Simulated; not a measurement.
Saddle point of CH7FOSi, singlet (CH₆OSi ([CH3][O][SiH3]) + HF → CH₅FOSi ([CH3][O][SiH2][F]) + H₂; bonds formed: Si1–F8, H2–H7; bonds broken: Si1–H2, H7–F8), PBE0-D4/def2-TZVP structure:

Si1  (0.696, 0.163, 0.832)
H2  (1.953, -0.985, 0.798)
O3  (-0.877, -0.068, 0.504)
C4  (-1.548, 0.134, -0.722)
H5  (1.312, 1.484, 0.599)
H6  (0.668, -0.099, 2.295)
H7  (1.815, -0.854, -0.159)
F8  (1.188, -0.338, -1.029)
H9  (-1.159, -0.528, -1.497)
H10  (-2.605, -0.078, -0.558)
H11  (-1.445, 1.169, -1.063)
(Å)

Energies are electronic, without zero-point energy. Barriers and step energies count from the start structure reached by relaxing down the imaginary mode; all methods use the PBE0-D4 structures, on which another method's saddle can fall below an end. Program: an electronic-structure code. Basis: def2-TZVPP, with def2-QZVPP for the basis limit. Cores are frozen in the correlated methods. B3LYP uses VWN-RPA correlation. Extrapolation: Hartree–Fock as exp(−7.88 √X), correlation as X^−2.97.

| method | barrier (kcal/mol) | step energy (kcal/mol) |
| --- | --- | --- |
| SPW92 | ? | -26.30 |
| PBE-D4 | 23.07 | -27.78 |
| BLYP-D4 | ? | -30.16 |
| r2SCAN-D4 | 24.22 | -31.21 |
| B97M-V | 27.88 | -30.72 |
| PBE0-D4 | 27.30 | -28.17 |
| B3LYP-D4 | 29.05 | -30.30 |
| r2SCAN0-D4 | 27.71 | -30.75 |
| BHLYP-D4 | 33.42 | -31.09 |
| CAM-B3LYP-D4 | 28.80 | -30.82 |
| wB97X-V | ? | -30.37 |
| wB97M-V | 27.92 | -30.73 |
| B2PLYP | 30.01 | -30.97 |
| PBE-QIDH | 29.82 | -29.72 |
| RPA on PBE | 31.07 | -30.25 |
| HF | 44.96 | -32.48 |
| MP2 | 30.04 | -31.28 |
| CCSD | 33.83 | -30.25 |
| CCSD(T) | 31.47 | -30.22 |

Task: Fill in the withheld barriers. (To be estimated.)

Result: By the calculation: BLYP-D4 26.18; SPW92 15.92; wB97X-V 28.95 kcal/mol. Each is the energy of the saddle less that of the start structure, by the same method.

For comparison, the barrier by CCSD(T) at an estimated basis limit (MP2 extrapolated from triple and quadruple zeta, plus CCSD(T) − MP2 in triple zeta) is 30.77 kcal/mol.

The T1 diagnostic stays at or below 0.013.

Labels in which every atom is bracketed show which atoms are joined, not bond orders.

For scale, one of the runs: CCSD(T)/def2-TZVPP, 233 basis functions, launched by `dft run in.yaml --threads 4 --pin off --events-out ev --progress --plain --max-ram 9574MiB`. Time: 88 s of wall clock on 4 CPU threads of an Arm Neoverse V1; the host was shared. Peak host memory: 4.2 GiB.
